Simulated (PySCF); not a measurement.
## Two-component Hartree-Fock for Fr⁷³⁺ (francium, charge +73)

Start: [Ne] 3s2 3p2; 3p1/2 filled at m_j = -1/2, +1/2. Calculated with PySCF 2.14 in an even-tempered Gaussian basis (17 s from 28 bohr⁻², ratio 2.4; 14 p from 36 bohr⁻², ratio 2.4; 4 d from 120 bohr⁻², ratio 2.6; 4 f from 180 bohr⁻², ratio 2.6): generalised Hartree-Fock with the X2C-1e Hamiltonian and a Gaussian nucleus; one run each with spin-orbit coupling (SO) switched off, then screened by Boettger's factors.

| spinor shell | electrons | ε, spin-free (eV) | ε, screened SO (eV) | weight of nominal j (screened SO) | rms radius, screened SO (bohr) |
| --- | --- | --- | --- | --- | --- |
| 1s1/2 | 2 | -108458.9 | -108378.5 | 1.000 | 0.0166 |
| 2s1/2 | 2 | -25174.4 | -25141.7 | 1.000 | 0.0663 |
| 2p1/2 | 2 | -22323.2 | -24495.6 | 1.000 | 0.0557 |
| 3s1/2 | 2 | -10139.4 | -10126.9 | 1.000 | 0.160 |
| 3p1/2 | 2 | -9348.7 | -9907.5 | 1.000 | 0.151 |

(1) Where does 2p3/2 lie, and what is the 2p spin-orbit splitting (screened SO)?

```tsv
quantity	spin-free	screened SO
E (hartree)	-17367.28242	-17453.75648
M_J	0	0
⟨J²⟩	2.000	0.000
⟨L²⟩	2.000	1.370
⟨S²⟩	2.000	1.370
```

Breit and QED terms are absent; they matter most for the inner s and p1/2 levels.

Densities and radii are taken from the X2C orbitals without a picture-change correction, which distorts them close to the nucleus.

Without spin-orbit coupling the j labels of p, d and f shells carry no meaning; the spin-free column gives the mean over the occupied spinors of each nl shell.

## Answers

(1) At -21493.7 eV, 3001.9 eV above 2p1/2.

Cost: of two timed runs behind this, the shorter took 4.3 s of wall time and the longer 8 s, on one thread of Arm Neoverse V1. The hosts were shared with other jobs, which can slow a run. Work shared with other runs, such as the integrals, isn't counted.
